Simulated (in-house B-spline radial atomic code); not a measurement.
Pa⁸⁺. Computed with a B-spline radial atomic code. Model: all-electron spherical atom, spin shells full or empty, radial basis limit, no spin-orbit coupling, Breit or QED, empty-state partial waves extrapolated as (l+1/2)^-4, RPA, G0W0 and static COHSEX of the highest shell as one setting changes (uncorrelated shells keep exact exchange).

Without the two-electron picture change, core correlation of heavy ions comes too large.

Given: element Pa; charge 8; filled core Xe; hamiltonian one-electron scalar X2C; mean-field start Hartree-Fock; highest l of empty states 9; nuclear rms radius 5.6995 fm; highest mean-field shell 6p up.

Shell: 4f 7 7, 5d 5 5, 6s 1 1, 6p 3 0 (electrons up and down).

```tsv
natural log step of frequency grid	RPA correlation energy (hartree)	G0W0 level (eV)	G0W0 minus most complete (meV)	RPA minus most complete (millihartree)	linearised minus solved G0W0 (meV)
0.25	-7.2841	-118.86	0	0	-0.1
0.4	-7.2841	-118.86	0	0	-0.1
0.6	-7.2841	-118.86	0	0	-0.1
0.9	?	?	?	?	?
1.3	?	?	?	?	?
1.8	-7.2941	-118.85	5.3	-10	-0.1
2.5	-7.2956	-118.83	31.7	-11.5	-0.1
3.5	-7.3137	-118.91	-49.5	-29.6	-0.1
```

Q: What follows for natural log step of frequency grid = 1.3?

A: RPA correlation energy -7.2828 hartree; G0W0 level -118.86 eV; G0W0 minus most complete 0.1 meV; RPA minus most complete 1.3 millihartree; linearised minus solved G0W0 -0.1 meV.

Q: What follows for natural log step of frequency grid = 0.9?

A: RPA correlation energy -7.2842 hartree; G0W0 level -118.86 eV; G0W0 minus most complete -0.1 meV; RPA minus most complete 0 millihartree; linearised minus solved G0W0 -0.1 meV.

Run times: 8 timed runs behind this took 4.4 to 21 s of wall time each (median 7.5 s), on one thread of Arm Neoverse N1. The hosts were shared with other jobs.
